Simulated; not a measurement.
Values are calculated unless marked as measured or tabulated.
Ionisation ladder of gold, from Au XLV to Au LXVI. Each ion is in the ground configuration listed by NIST, and IE = E(next ion) - E(this ion). Code: a radial shooting solver on a logarithmic mesh with Libxc functionals. Model: Dirac Kohn-Sham, PBE, spin-unpolarised, spherical densities, finite nucleus; open shells fill j = l - 1/2 first; Fermi nuclear charge, rms radius 5.4371 fm.

species        configuration  E (hartree)  IE, Delta-SCF (eV)  -e(HOMO) (eV)   HOMO  <r> HOMO (bohr)  IE, NIST (eV)       kind  error (eV)
Au XLV     [Ar] 3d10 4s2 4p5  -17748.1313              2325.6         2295.5  4p3/2            0.382           2320     theory        +5.6
Au XLVI    [Ar] 3d10 4s2 4p4  -17662.6678              2385.8         2355.7  4p3/2            0.380           2383     theory        +2.8
Au XLVII   [Ar] 3d10 4s2 4p3  -17574.9905              2446.2         2416.0  4p3/2            0.378           2443     theory        +3.2
Au XLVIII  [Ar] 3d10 4s2 4p2  -17485.0927              2649.9         2617.8  4p1/2            0.355           2640     theory        +9.9
Au XLIX    [Ar] 3d10 4s2 4p1  -17387.7090              2714.4         2682.1  4p1/2            0.353           2708     theory        +6.4
Au L           [Ar] 3d10 4s2  -17287.9566              2886.3         2854.4  4s1/2            0.356           2870     theory       +16.3
Au LI          [Ar] 3d10 4s1  -17181.8878              2950.5         2918.3  4s1/2            0.355           2941  semi-emp.        +9.5
Au LII             [Ar] 3d10  -17073.4574              4881.7         4812.1  3d5/2            0.164           4888       exp.        -6.3
Au LIII             [Ar] 3d9  -16894.0574              5022.0         4951.6  3d5/2            0.163           5013     theory        +9.0
Au LIV              [Ar] 3d8  -16709.5025              5163.7         5092.6  3d5/2            0.162           5156     theory        +7.7
Au LV               [Ar] 3d7  -16519.7397              5306.8         5235.0  3d5/2            0.160           5307     theory        -0.2
Au LVI              [Ar] 3d6  -16324.7167              5451.4         5378.9  3d5/2            0.159           5452     theory        -0.6
Au LVII             [Ar] 3d5  -16124.3818              5597.3         5524.1  3d5/2            0.158           5594     theory        +3.3
Au LVIII            [Ar] 3d4  -15918.6843              5850.3         5774.6  3d3/2            0.153           5846     theory        +4.3
Au LIX              [Ar] 3d3  -15703.6898              6002.6         5926.2  3d3/2            0.152           5994     theory        +8.6
Au LX               [Ar] 3d2  -15483.0982              6156.3         6079.2  3d3/2            0.151           6156     theory        +0.3
Au LXI              [Ar] 3d1  -15256.8599              6311.2         6233.5  3d3/2            0.150           6305     theory        +6.2
Au LXII                 [Ar]  -15024.9275              6735.8         6669.1  3p3/2            0.174           6724     theory       +11.8
Au LXIII        [Ne] 3s2 3p5  -14777.3910              6869.6         6802.6  3p3/2            0.173           6854     theory       +15.6
Au LXIV         [Ne] 3s2 3p4  -14524.9376              7003.8         6936.6  3p3/2            0.172           6997     theory        +6.8
Au LXV          [Ne] 3s2 3p3  -14267.5532              7138.2         7071.0  3p3/2            0.171           7130     theory        +8.2
Au LXVI         [Ne] 3s2 3p2  -14005.2300              7782.4         7709.7  3p1/2            0.158           7760     theory       +22.4

Reference values: NIST Atomic Spectra Database (exp. = measured, semi-emp. = semi-empirical, theory = theoretical value adopted there). The ionisation energy per charge of the ion left behind rises most, in proportion, at Au LII ([Ar] 3d10), from 57.854 to 93.879 eV. Spin polarisation and multiplet splitting are left out, so open shells lie too high by an amount that depends on their filling.

Beside tabulated values, note that spin-unpolarised runs miss the spin-polarisation part of the exchange energy of open shells.

Run times: 23 timed runs behind this needed 0.05 to 0.09 s of wall time each (median 0.06 s), on one thread (processor not recorded).
